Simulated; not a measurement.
Basis sets compared for closo-1,5-C2B3 (C2H5B3). Charge 0, multiplicity 1. Geometry r2SCAN-D4/def2-SVP. The program on 2 threads of Arm Neoverse V1 on a shared host; times are rough, and most runs start from earlier orbitals.

```csv
atom,x (Å),y (Å),z (Å)
B1,-0.720,-0.766,0.163
B2,0.496,0.449,0.827
B3,0.224,0.318,-0.990
C4,-0.819,0.783,0.066
C5,0.819,-0.783,-0.066
H6,-1.530,-1.629,0.347
H7,1.054,0.953,1.759
H8,-1.602,1.532,0.130
H9,1.602,-1.532,-0.130
H10,0.476,0.675,-2.105
```

Binding counts from free atoms (B doublet, C triplet, H doublet) in the same basis, without a counterpoise term.

```csv
level,functions,energy (Eh),HOMO (eV),LUMO (eV),binding per atom (eV),wall time
PBE-D4/def2-SVP,95,-153.4339,-7.48,-1.35,4.61,1.2 s
PBE0-D4/def2-SVP,95,-153.4698,-8.73,-0.39,4.57,1.4 s
```

Q: Estimate the rows for PBE-D4/def2-TZVP (with forces), PBE0-D4/def2-TZVP.

A: 
```tsv
level	functions	energy (Eh)	HOMO (eV)	LUMO (eV)	binding per atom (eV)	wall time
PBE-D4/def2-TZVP (with forces)	185	-153.5915	-7.51	-1.46	4.55	2.9 s
PBE0-D4/def2-TZVP	185	-153.6243	-8.71	-0.51	4.50	2.9 s
```
